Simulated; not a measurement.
Zn9+, configuration [Ne] 3s2 3p4 3d3 4p2 (not the ground configuration).

Calculated with a radial shooting solver on a logarithmic mesh with Libxc functionals: scalar-relativistic Kohn-Sham, OLYP, spin-polarised, spherical densities, finite nucleus; open shells are filled with parallel spins first; Fermi nuclear charge, rms radius 3.9283 fm.

Energy parts (eV):
total: -47702.929
kinetic: 48494.226
electron-nucleus: -109429.144
Hartree: 14958.712
exchange-correlation: -1726.724

Orbitals (lengths in bohr, moments of r in powers of bohr; <r^-3> diverges for s and p1/2; r(max) is where P^2 peaks):
orbital	occ.	eigenvalue (eV)	<r^2>	<r^4>	<r^-3>	r(max)
1s up	1	-9806.964	0.003407	0.00002987	-	0.03292
1s down	1	-9804.930	0.003406	0.00002985	-	0.03292
2s up	1	-1442.717	0.06007	0.006240	-	0.1891
2s down	1	-1437.349	0.05963	0.006137	-	0.1890
2p up	3	-1289.260	0.04791	0.004608	796.9	0.1520
2p down	3	-1284.035	0.04756	0.004526	799.7	0.1520
3s up	1	-375.4640	0.4347	0.2862	-	0.5608
3s down	1	-362.7165	0.4435	0.2989	-	0.5640
3p up	3	-327.7720	0.4436	0.3112	138.1	0.5539
3p down	1	-314.8525	0.4555	0.3296	132.8	0.5585
3d up	3	-252.5603	0.4172	0.3135	17.55	0.4818
3d down	0	-239.3255	0.4341	0.3437	17.20	0.4879
4p up	2	-134.1746	2.248	7.138	34.37	1.358
4p down	0	-129.2285	2.313	7.574	33.44	1.370

The highest occupied level is 4p up at -134.17 eV. The configuration is held as typed, so some empty levels lie below it. Spin moment in Bohr magnetons: 7. The density falls to 0.001 e/bohr^3 at r = 2.62 bohr. The electron density at the nucleus is 2.539e+04 e/bohr^3 (large components only). Summed over all electrons, <r^2> = 8.824 bohr^2, which gives a Langevin (diamagnetic) susceptibility term of -6.99 x 10^-6 cm^3/mol.

Cost: the run behind this took 0.17 s of wall time on one thread (processor not recorded).
